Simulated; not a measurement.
Results of a calculation; reference values are marked as such.
Question: U62+, configuration [Ar] 3d10 4s2. Level of theory: scalar-relativistic Kohn-Sham, SCAN, spin-polarised, spherical densities, finite nucleus; meta-GGA in the generalised Kohn-Sham scheme; Fermi nuclear charge, rms radius 5.8571 fm (a radial shooting solver on a logarithmic mesh with Libxc functionals). Some entries of the table are withheld. Estimate them.

orbital  occ.  eigenvalue (eV)  r(max) (bohr)  <r^2> (bohr^2)
1s          2        -119908.6       0.008128       0.0002619
2s          2        -25526.09        0.04823        0.003893
2p          6        -21861.96            (1)        0.003474
3s          2        -9093.960         0.1353         0.02407
3p          6        -8058.323            (2)         0.02545
3d         10        -7197.769         0.1120         0.02087
4s          2              (3)            (4)         0.09175

Answer: 
(1) 2p r(max) (bohr): 0.04120
(2) 3p r(max) (bohr): 0.1375
(3) 4s eigenvalue (eV): -4500.562
(4) 4s r(max) (bohr): 0.2836

Cost: the calculation behind this needed 1.4 s of wall time on one thread (processor not recorded).
